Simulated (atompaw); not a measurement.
# Building the PAW (atompaw) potential for tellurium (Te) (LDA (PW92), scalar-relativistic).

Input for atompaw 4.2.0.5:

```
Te 52
LDA-PW scalarrelativistic loggrid 1500 logderivrange -10 5 376
5 5 4 0 0 0
5 1 4
0 0 0
c
c
c
c
v
c
c
v
v
c
v
2
1.80 1.55 1.25 0.90
y
2.4
n
n
y
-1.15
n
custom polynom2 7 10 vanderbiltortho sinc
3 0 troulliermartins
1.80
1.80
1.35
1.80
1.80
0.90
PWSCFOUT
UPFDX 0.0125d0 UPFXMIN -7.d0 UPFZMESH 52.d0
END
```

Command:

```bash
atompaw < Te.input > Te.log
```

Output (summary file):

```
[... start of the log left out ...]
   Valence                  :     -723.59586612790736

 PAW parameters:
       lmax =            2
         rc =    1.8154728700620852
        irc =         1066
   rc_shape =    1.5516582664203495
    rc_vloc =    1.2585466855543463
    rc_core =   0.90343422563552245
   Vloc: Norm-conserving Troullier-Martins with l= 3;e=   0.0000E+00
   Projector type: improved polynomial pseudization + Vanderbilt ortho.
   Sinc^2 compensation charge shape zeroed at   1.5517E+00

 Number of basis functions     6
 No.   n  nodes  l      Energy         Cp coeff         Occ
  1    5    4    0   -0.1128764E+01  0.6156438E+01  0.2000000E+01
  2  999    5    0    0.2400000E+01  0.1344255E+00  0.0000000E+00
  3    4    2    1   -0.8393317E+01  0.4311755E+00  0.6000000E+01
  4    5    3    1   -0.4491581E+00  0.1362089E+01  0.4000000E+01
  5    4    1    2   -0.3064937E+01 -0.2339594E+01  0.1000000E+02
  6  999    2    2   -0.1150000E+01 -0.2720100E-01  0.0000000E+00

 Eigenvalues of overlap operator (in the basis of projectors):
    1       -3.24928835E-03
    2        1.18732507E+00
    3        1.51927239E+00
    4        1.75667881E+02
    5        3.20463787E+03
    6        7.47225375E+03

The overlap operator has at least one negative eigenvalue!
It might be not positive definite...
Program is stopping.
This probably means that your projectors are too similar
or that your PAW basis is incomplete.
Advice: try to change your input parameters (f.i. : reference energies).
```

The run stopped because the overlap operator built from these waves and projectors is not positive definite.

The run took about 4.5 s on one core of a shared server CPU.
